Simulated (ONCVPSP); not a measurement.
PBE ONCV dataset for Am, scalar-relativistic all-electron reference.

The input file (ONCVPSP 4.0.1):

```
# ATOM AND REFERENCE CONFIGURATION
# atsym  z   nc   nv     iexc    psfile
  Am 95.00   14    3        4      upf
#
#   n    l    f
    1    0    2.00
    2    0    2.00
    2    1    6.00
    3    0    2.00
    3    1    6.00
    3    2   10.00
    4    0    2.00
    4    1    6.00
    4    2   10.00
    4    3   14.00
    5    0    2.00
    5    1    6.00
    5    2   10.00
    5    3    7.00
    6    0    2.00
    6    1    6.00
    7    0    2.00
#
# PSEUDOPOTENTIAL AND OPTIMIZATION
# lmax
    2
#
#   l,   rc,      ep,       ncon, nbas, qcut
    0    2.00    0.00    4    8    4.90
    1    1.70    0.00    4    7    4.20
    2    1.75    0.04    4    8    5.50
#
# LOCAL POTENTIAL
# lloc, lpopt,  rc(5),   dvloc0
    4    3    1.45    1.00
#
# VANDERBILT-KLEINMAN-BYLANDER PROJECTORs
# l, nproj, debl
    0    2    1.50
    1    3    0.70
    2    3    3.30
#
# MODEL CORE CHARGE
# icmod, fcfact, rcfact
    0    0.00    0.00
#
# LOG DERIVATIVE ANALYSIS
# epsh1, epsh2, depsh
   -3.00    5.00    0.02
#
# OUTPUT GRID
# rlmax, drl
    6.00    0.01
#
# TEST CONFIGURATIONS
# ncnf
    4
# nvcnf
#   n    l    f
    3
    6    0    2.00
    6    1    6.00
    7    0    1.00
#
    3
    6    0    2.00
    6    1    6.00
    7    0    0.00
#
    3
    6    0    2.00
    6    1    6.00
    7    0    1.50
#
    4
    6    0    2.00
    6    1    6.00
    7    0    0.00
    7    1    2.00
#
```

Command:

```bash
oncvpsp.x < Am.dat > Am.out
```

Resulting log (shortened: citation, most of the input echo, consistency checks and plot data are left out):

```
ONCVPSP  (Optimized Norm-Conservinng Vanderbilt PSeudopotential)
scalar-relativistic version 4.0.1

#   n    l    f        energy (Ha)
    1    0    2.00    -4.6179711E+03
    2    0    2.00    -8.7412183E+02
    2    1    6.00    -7.1690871E+02
    3    0    2.00    -2.2294183E+02
    3    1    6.00    -1.7967578E+02
    3    2   10.00    -1.4419503E+02
    4    0    2.00    -5.7841969E+01
    4    1    6.00    -4.3740268E+01
    4    2   10.00    -3.0255123E+01
    4    3   14.00    -1.6194829E+01
    5    0    2.00    -1.2978923E+01
    5    1    6.00    -8.5539435E+00
    5    2   10.00    -4.0851212E+00
    5    3    7.00    -9.2959129E-02
    6    0    2.00    -1.8677678E+00
    6    1    6.00    -8.4007027E-01
    7    0    2.00    -1.4248100E-01

Reference configufation results
  iterations    35
  all-electron total energy (Ha)   -3.03904224D+04

Begin loop to  construct optimized pseudo wave functions
and semi-local pseudopoentials for all angular momenta

Calculating optimized projector #   1

 for l=   0

    Fraction of norm inside rc  0.909293
    Optimizing pswf for qcut=   4.89 a_B^-1,  ecut=  11.97 Ha
    Residual kinetic energy error=  3.43D-04 Ha

    Energy error per electron        Cutoff
         Ha          eV             Ha
         0.01000     0.27211        8.25
         0.00100     0.02721       10.89
         0.00010     0.00272       27.31
         0.00001     0.00027       45.99

Calculating optimized projector #   2

 for l=   0

    Fraction of norm inside rc  0.044202
    Optimizing pswf for qcut=   4.89 a_B^-1,  ecut=  11.97 Ha
    Residual kinetic energy error=  1.46D-04 Ha

    Energy error per electron        Cutoff
         Ha          eV             Ha
         0.01000     0.27211        6.25
         0.00100     0.02721        9.78
         0.00010     0.00272       12.50
         0.00001     0.00027       31.87

WARNING wellstate: negative energy specified for n= 7 l=  1
WARNING scattering state with energy  0.25000000
WARNING will be used for the first projector

   Wellstate for l =  1  n =  7
     eigenvalue =   0.2500
     asymptotic potential =   0.7500
     half-point radius =  4.8008

   Wellstate for l =  1  n =  8
     eigenvalue =   0.9500
     asymptotic potential =   1.4500
     half-point radius =  5.3308

Calculating optimized projector #   1

 for l=   1

    Fraction of norm inside rc  0.514981
    Optimizing pswf for qcut=   4.20 a_B^-1,  ecut=   8.83 Ha
    Residual kinetic energy error=  1.68D-02 Ha

    Energy error per electron        Cutoff
         Ha          eV             Ha
         0.01000     0.27211       10.69
         0.00100     0.02721       42.31
         0.00010     0.00272       51.25
         0.00001     0.00027       67.90

Calculating optimized projector #   2

 for l=   1

    Fraction of norm inside rc  0.090751
    Optimizing pswf for qcut=   4.20 a_B^-1,  ecut=   8.83 Ha
    Residual kinetic energy error=  5.96D-03 Ha

    Energy error per electron        Cutoff
         Ha          eV             Ha
         0.01000     0.27211        6.84
         0.00100     0.02721       19.62
         0.00010     0.00272       56.76
         0.00001     0.00027       72.51

Calculating optimized projector #   3

 for l=   1

    Fraction of norm inside rc  0.067165
    Optimizing pswf for qcut=   4.20 a_B^-1,  ecut=   8.83 Ha
    Residual kinetic energy error=  7.43D-03 Ha

    Energy error per electron        Cutoff
         Ha          eV             Ha
         0.01000     0.27211        7.82
         0.00100     0.02721       18.97
         0.00010     0.00272       44.21
         0.00001     0.00027       72.49

WARNING wellstate: moderately localized bound state found for n= 6 l=  2
WARNING scattering state with energy  0.05000000
WARNING will be used for the first projector

   Wellstate for l =  2  n =  6
     eigenvalue =   0.0500
     asymptotic potential =   0.5500
     half-point radius =  4.1026

   Wellstate for l =  2  n =  8
     eigenvalue =   3.3500
     asymptotic potential =   3.8500
     half-point radius =  3.4559

   Wellstate for l =  2  n =  9
     eigenvalue =   6.6500
     asymptotic potential =   7.1500
     half-point radius =  3.2337

Calculating optimized projector #   1

 for l=   2

    Fraction of norm inside rc  0.172413
    Optimizing pswf for qcut=   5.51 a_B^-1,  ecut=  15.18 Ha
    Residual kinetic energy error=  4.39D-04 Ha

    Energy error per electron        Cutoff
         Ha          eV             Ha
         0.01000     0.27211        3.97
         0.00100     0.02721        5.78
         0.00010     0.00272       66.28
         0.00001     0.00027       81.07

Calculating optimized projector #   2

 for l=   2

    Fraction of norm inside rc  0.114745
    Optimizing pswf for qcut=   5.51 a_B^-1,  ecut=  15.18 Ha
    Residual kinetic energy error=  3.28D-02 Ha

    Energy error per electron        Cutoff
         Ha          eV             Ha
         0.01000     0.27211       44.04
         0.00100     0.02721       96.09
         0.00010     0.00272      111.35
         0.00001     0.00027      160.58

Calculating optimized projector #   3

 for l=   2

    Fraction of norm inside rc  0.080071
    Optimizing pswf for qcut=   5.51 a_B^-1,  ecut=  15.18 Ha
    Residual kinetic energy error=  4.41D-02 Ha

    Energy error per electron        Cutoff
         Ha          eV             Ha
         0.01000     0.27211       84.75
         0.00100     0.02721      126.02
         0.00010     0.00272      156.07
         0.00001     0.00027      224.87

Construct Vanderbilt / Kleinmman-Bylander projectors

B matrix Hermiticity error, ll=   0
   1   2    1.7338E-04

  Orthonormal projector coefficients  7.9533E+00  1.5222E+00

B matrix Hermiticity error, ll=   1
   1   2    1.1827E-04
   1   3   -1.8461E-04
   2   3    3.5858E-05

  Orthonormal projector coefficients -6.0324E+01  7.5927E+00  2.1532E+00

B matrix Hermiticity error, ll=   2
   1   2   -2.8955E-04
   1   3    5.0653E-04
   2   3    3.0749E-04

  Orthonormal projector coefficients -4.0558E+01  9.3273E+00  1.8598E+00

Pseudoatom total energy  -30.162919

Diagnostic tests using Vanderbilt-Kleinman-Bylander pseudopotentials
  1 or more projectors used as specified by nproj input data

   l    rcore       rmatch      e in        delta e   norm test  slope test

   0   2.0031293   2.0639487  -1.8677678   0.0000000   1.0001576   1.0001565
   0   2.0031293   2.0639487  -0.1424810   0.0000023   1.0000398   1.0000345

   1   1.7043685   1.7561168  -0.8400703  -0.0000067   1.0001085   1.0001338
   1   1.7043685   1.7561168   0.2500000   0.0000018   1.0002885   1.0002885
   1   1.7043685   1.7561168   0.9500000   0.0000014   1.0003584   1.0003584

   2   1.7561168   1.8094364   0.0500000   0.0000187   1.0001896   1.0001896
   2   1.7561168   1.8094364   3.3500000   0.0000063   1.0004644   1.0004644
   2   1.7561168   1.8094364   6.6500000   0.0001914   1.0004390   1.0004390

 Testing for bound ghosts
   n   l    E NL Schr. Eq   E Basis Diag.   E Cutoff

   1   0       -1.867768       -1.867767     65.81
   2   0       -0.142479       -0.091745     65.81

       1                      -13.221694    103.88  WARNING - GHOST(-)
   2   1       -0.840077       -0.839354    103.88

       2                       -2.348933    142.90  WARNING - GHOST(-)
   3   2       -0.043191        0.011988    142.90

 Testing for highly-localized positive-energy ghosts
       l    <radius>/rc     E Basis Diag.   E Cutoff

       0        0.976104        2.980771     65.81  WARNING - GHOST(+)

       1        0.990152        8.929608    103.88  WARNING - GHOST(+)

       2        0.379395       72.638459    142.90  WARNING - GHOST(+)

Test configuration 0

   n   l     f        eae           eps        diff
   1   0  2.0000-4617.97114484
   2   0  2.0000 -874.12183185
   2   1  6.0000 -716.90870988
   3   0  2.0000 -222.94182834
   3   1  6.0000 -179.67577888
   3   2 10.0000 -144.19502861
   4   0  2.0000  -57.84196887
   4   1  6.0000  -43.74026763
   4   2 10.0000  -30.25512261
   4   3 14.0000  -16.19482885
   5   0  2.0000  -12.97892334
   5   1  6.0000   -8.55394352
   5   2 10.0000   -4.08512119
   5   3  7.0000   -0.09295913
   6   0  2.0000   -1.86776782   -1.86776782    0.00D+00
   6   1  6.0000   -0.84007027   -0.84007702   -6.74D-06
   7   0  2.0000   -0.14248100   -0.14247866    2.33D-06

    Total energies and differences
      AE_ref= -3.03904224D+04  AE_tst= -3.03904224D+04  dif=  0.00D+00
      PS_ref= -3.01629186D+01  PS_tst= -3.01629186D+01  dif=  2.13D-14
      PSP excitation error= -2.13D-14

Test configuration 1

   n   l     f        eae           eps        diff
   1   0  2.0000-4618.20201484
   2   0  2.0000 -874.35166098
   2   1  6.0000 -717.13857412
   3   0  2.0000 -223.17071999
   3   1  6.0000 -179.90466901
   3   2 10.0000 -144.42394926
   4   0  2.0000  -58.07100566
   4   1  6.0000  -43.96932587
   4   2 10.0000  -30.48417082
   4   3 14.0000  -16.42377823
   5   0  2.0000  -13.20805925
   5   1  6.0000   -8.78331328
   5   2 10.0000   -4.31496835
   5   3  7.0000   -0.32360477
   6   0  2.0000   -2.10064463   -2.11451979   -1.39D-02
   6   1  6.0000   -1.07297196   -1.08363719   -1.07D-02
   7   0  1.0000   -0.33198694   -0.33301951   -1.03D-03

    Total energies and differences
      AE_ref= -3.03904224D+04  AE_tst= -3.03901875D+04  dif=  2.35D-01
      PS_ref= -3.01629186D+01  PS_tst= -2.99272715D+01  dif=  2.36D-01
      PSP excitation error= -7.18D-04

Test configuration 2

   n   l     f        eae           eps        diff
   1   0  2.0000-4618.47040892
   2   0  2.0000 -874.61854789
   2   1  6.0000 -717.40550057
   3   0  2.0000 -223.43631164
   3   1  6.0000 -180.17025589
   3   2 10.0000 -144.68957871
   4   0  2.0000  -58.33676265
   4   1  6.0000  -44.23510238
   4   2 10.0000  -30.74992767
   4   3 14.0000  -16.68940170
   5   0  2.0000  -13.47382643
   5   1  6.0000   -9.04933768
   5   2 10.0000   -4.58150924
   5   3  7.0000   -0.58997713
   6   0  2.0000   -2.37007520   -2.40113621   -3.11D-02
   6   1  6.0000   -1.34045062   -1.36380990   -2.34D-02

    Total energies and differences
      AE_ref= -3.03904224D+04  AE_tst= -3.03897511D+04  dif=  6.71D-01
      PS_ref= -3.01629186D+01  PS_tst= -2.94890068D+01  dif=  6.74D-01
      PSP excitation error= -2.56D-03

Test configuration 3

   n   l     f        eae           eps        diff
   1   0  2.0000-4618.08130634
   2   0  2.0000 -874.23153452
   2   1  6.0000 -717.01842950
   3   0  2.0000 -223.05110958
   3   1  6.0000 -179.78505976
   3   2 10.0000 -144.30432321
   4   0  2.0000  -57.95131879
   4   1  6.0000  -43.84962821
   4   2 10.0000  -30.36447927
   4   3 14.0000  -16.30414076
   5   0  2.0000  -13.08833029
   5   1  6.0000   -8.66346231
   5   2 10.0000   -4.19486919
   5   3  7.0000   -0.20319894
   6   0  2.0000   -1.97899668   -1.98544695   -6.45D-03
   6   1  6.0000   -0.95150330   -0.95651165   -5.01D-03
   7   0  1.5000   -0.23405390   -0.23460973   -5.56D-04

    Total energies and differences
      AE_ref= -3.03904224D+04  AE_tst= -3.03903286D+04  dif=  9.38D-02
      PS_ref= -3.01629186D+01  PS_tst= -3.00689334D+01  dif=  9.40D-02
      PSP excitation error= -2.02D-04

Test configuration 4

   n   l     f        eae           eps        diff
   1   0  2.0000-4618.08167607
   2   0  2.0000 -874.23110238
   2   1  6.0000 -717.01798010
   3   0  2.0000 -223.05004109
   3   1  6.0000 -179.78398612
   3   2 10.0000 -144.30327589
   4   0  2.0000  -57.95049379
   4   1  6.0000  -43.84882333
   4   2 10.0000  -30.36366801
   4   3 14.0000  -16.30324783
   5   0  2.0000  -13.08771999
   5   1  6.0000   -8.66303913
   5   2 10.0000   -4.19484126
   5   3  7.0000   -0.20359516
   6   0  2.0000   -1.98206867   -1.99949861   -1.74D-02
   6   1  6.0000   -0.95342977   -0.96602646   -1.26D-02
   7   1  2.0000   -0.08245498   -0.08346500   -1.01D-03

    Total energies and differences
      AE_ref= -3.03904224D+04  AE_tst= -3.03901885D+04  dif=  2.34D-01
      PS_ref= -3.01629186D+01  PS_tst= -2.99289296D+01  dif=  2.34D-01
      PSP excitation error= -6.33D-05
```

Note: ghosts flagged at negative energy: p at -359.8 eV, d at -63.9 eV; GHOST(+) flagged for s at 81.1 eV, p at 243.0 eV. A true bound ghost makes a file unfit for plane-wave use.

The run took about 5.5 s on one core of a shared server CPU.
